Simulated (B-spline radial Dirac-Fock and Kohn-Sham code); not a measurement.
**Ionisation of each subshell: Lr⁶⁴⁺**

System: Lr⁶⁴⁺ in the configuration 1s2 2s2 2p6 3s2 3p6 3d10 4s2 4p6 4d3; nuclear rms radius 5.9465 fm (A = 266).

Level of theory: Dirac-Fock energy differences between relaxed states, corrected for Breit and QED terms; a radial atomic solver. Correlation energy is missing from these numbers. Energies are counted from the vacuum level.

All terms are in eV, carry their sign (relaxation lowers the binding energy) and add up to the binding energy; ⟨r⟩ is the mean radius of the orbital in the initial state.

```tsv
subshell	−ε (Koopmans)	relaxation	Breit	self-energy	vacuum polarisation	binding energy	⟨r⟩ (bohr)
1s	158078.4	-75.01	-722.42	-550.71	164.83	156895.1	0.011
2s	34207.5	-29.67	-97.62	-98.22	29.02	34011.0	0.047
2p1/2	33234.8	-36.08	-159.80	-15.16	5.23	33029.0	0.037
2p3/2	26389.1	-27.85	-77.44	-9.23	-0.78	26273.8	0.049
3s	11753.7	-7.56	-22.15	-23.67	7.11	11707.5	0.122
3p1/2	11317.7	-8.80	-35.63	-4.37	1.44	11270.3	0.114
3p3/2	9631.3	-6.48	-16.82	-2.76	-0.25	9605.0	0.133
3d3/2	8979.0	-8.77	-15.42	1.23	-0.28	8955.7	0.114
3d5/2	8662.2	-7.90	-10.57	0.48	-0.26	8643.9	0.120
4s	5513.9	-1.15	-7.38	-7.81	2.36	5500.0	0.246
4p1/2	5304.8	-1.33	-11.51	-1.42	0.49	5291.0	0.241
4p3/2	4739.1	-0.97	-5.35	-0.94	-0.09	4731.8	0.270
4d	4391.1	-1.07	-3.71	0.22	-0.09	4386.5	0.264
```

For the deepest level, K (1s), the Breit terms make up -0.460 % of the binding energy, QED -0.246 % and orbital relaxation -0.048 %.

Spin-orbit splittings: 2p 6755.2 eV, 3p 1665.3 eV, 3d 311.8 eV, 4p 559.2 eV.

Going to the tabulated ground configuration of the next ion removes an electron from N4,5 (4d), computed at 4386.5 eV. NIST lists 4448 ± 24 eV as the ionisation energy of this species (theoretical), +61.51 eV from the computed value. Where a p, d or f shell is open in either ion the computed value averages over both j values and all terms, while the table refers to the lowest levels; that difference holds spin-orbit splitting (largest in heavy or highly charged ions), term energies where several electrons share open shells, and correlation, and it can reach 10 % or more.
